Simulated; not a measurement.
HO, charge -1, singlet, geometry from GFN2-xTB (a state made from the parent by changing its charge) (a gas-phase anion, which may not be bound at this level). Base run: MP2/aug-cc-pVDZ.

The input:
Input:
```yaml
crystal:
  periodic: [false, false, false]
  atoms:
    - {symbol: O, position_ang: [-0.00000000, -0.00000000, -0.10875415]}
    - {symbol: H, position_ang: [0.00000000, 0.00000000, 0.87003317]}
basis:
  gaussian:
    orbitals: aug-cc-pVDZ
total_charge: -1
magnetization: {spin_polarized: false}
correlation: {method: mp2}
```

Variants of this job, named by their change:

```json
[
 {"change": "base", "basis functions": "32", "E (Eh)": "-75.63699", "MP2 correlation (Eh)": "-0.24180"},
 {"change": "basis = 3-21G", "basis functions": "11", "E (Eh)": "-74.97584", "MP2 correlation (Eh)": "-0.10876"},
 {"change": "basis = 6-31G", "basis functions": "11", "E (Eh)": "-75.43708", "MP2 correlation (Eh)": "-0.12533"},
 {"change": "basis = pcseg-0", "basis functions": "11", "E (Eh)": "-75.20549", "MP2 correlation (Eh)": "-0.11725"},
 {"change": "basis = def2-SV(P)", "basis functions": "16", "E (Eh)": "-75.44342", "MP2 correlation (Eh)": "-0.18561"},
 {"change": "basis = 6-31G*", "basis functions": "17", "E (Eh)": "-75.51314", "MP2 correlation (Eh)": "-0.18677"},
 {"change": "basis = pc-1", "basis functions": "19", "E (Eh)": "-75.52805", "MP2 correlation (Eh)": "-0.19938"},
 {"change": "basis = 6-311G**", "basis functions": "24", "E (Eh)": "-75.57349", "MP2 correlation (Eh)": "-0.21270"},
 {"change": "basis = def2-SVPD", "basis functions": "31", "E (Eh)": "-75.56465", "MP2 correlation (Eh)": "-0.23687"},
 {"change": "basis = def2-TZVP", "basis functions": "37", "E (Eh)": "-75.66165", "MP2 correlation (Eh)": "-0.26433"},
 {"change": "basis = def2-TZVPD", "basis functions": "49", "E (Eh)": "-75.69460", "MP2 correlation (Eh)": "-0.28140"},
 {"change": "basis = cc-pVQZ", "basis functions": "85", "E (Eh)": "-75.69397", "MP2 correlation (Eh)": "-0.29321"},
 {"change": "basis = def2-QZVP", "basis functions": "87", "E (Eh)": "-75.70874", "MP2 correlation (Eh)": "-0.29745"}
]
```

Totals compare only among sets that treat the same electrons; sets with core potentials leave the core out.

A gas-phase anion may not be bound at this level; its values then depend on the basis.
